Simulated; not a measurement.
Results of a calculation; reference values are marked as such.
Species: the radium ion Ra50+. Configuration: [Kr] 4d2.

Code: a radial shooting solver on a logarithmic mesh with Libxc functionals. Model: Dirac Kohn-Sham, SOGGA, spin-unpolarised, spherical densities, point nucleus; open shells fill j = l - 1/2 first.

Energy parts (hartree):
total: -23237.5811
kinetic: 28229.9320
electron-nucleus: -55742.1243
Hartree: 4604.7270
exchange-correlation: -330.1158

Orbitals (lengths in bohr, moments of r in powers of bohr; r(max) is where P^2 peaks):
| orbital | occ. | eigenvalue (hartree) | <r> | <1/r> | <r^2> | r(max) |
|---|---|---|---|---|---|---|
| 1s1/2 | 2 | -3916.641 | 0.01455 | 113.8 | 0.0002960 | 0.008772 |
| 2s1/2 | 2 | -796.5459 | 0.06038 | 28.50 | 0.004387 | 0.05186 |
| 2p1/2 | 2 | -770.5291 | 0.04918 | 28.40 | 0.003052 | 0.03742 |
| 2p3/2 | 4 | -657.4038 | 0.05884 | 21.66 | 0.004218 | 0.04585 |
| 3s1/2 | 2 | -265.6411 | 0.1553 | 10.55 | 0.02773 | 0.1453 |
| 3p1/2 | 2 | -254.1673 | 0.1462 | 10.44 | 0.02497 | 0.1348 |
| 3p3/2 | 4 | -227.6465 | 0.1627 | 8.671 | 0.03073 | 0.1512 |
| 3d3/2 | 4 | -209.7037 | 0.1404 | 8.553 | 0.02305 | 0.1165 |
| 3d5/2 | 6 | -204.1536 | 0.1454 | 8.182 | 0.02457 | 0.1209 |
| 4s1/2 | 2 | -123.4116 | 0.3135 | 5.000 | 0.1108 | 0.3094 |
| 4p1/2 | 2 | -118.3427 | 0.3089 | 4.917 | 0.1084 | 0.3039 |
| 4p3/2 | 4 | -109.6699 | 0.3334 | 4.310 | 0.1260 | 0.3301 |
| 4d3/2 | 2 | -101.8828 | 0.3201 | 4.191 | 0.1174 | 0.3124 |
| 4d5/2 | 0 | -100.0715 | 0.3268 | 4.063 | 0.1222 | 0.3194 |
| 5s1/2 | 0 | -70.88309 | 0.5359 | 2.865 | 0.3213 | 0.5533 |
| 5p1/2 | 0 | -68.43510 | 0.5364 | 2.819 | 0.3234 | 0.5543 |
| 5p3/2 | 0 | -64.63418 | 0.5684 | 2.551 | 0.3628 | 0.5902 |

The highest occupied level is 4d3/2 at -2772.4 eV. Summed over all electrons, <r^2> = 1.677 bohr^2, which gives a Langevin (diamagnetic) susceptibility term of -1.33 x 10^-6 cm^3/mol. For comparison, the ionisation energy in NIST's Atomic Spectra Database is 2806 eV (theoretical). In exact Kohn-Sham theory the highest level is minus the ionisation energy, but local and semilocal functionals leave it too shallow, through self-interaction and a potential that decays too fast; potentials with the right tail come closer. The density falls to 0.001 e/bohr^3 at r = 0.87 bohr.

Run on one thread of a shared host, so times are rough (Arm Neoverse N1): 0.16 s of CPU time, 0.16 s wall, 14 iterations on 2476 mesh points.

Beside tabulated values, note that spin-unpolarised runs miss the spin-polarisation part of the exchange energy of open shells.
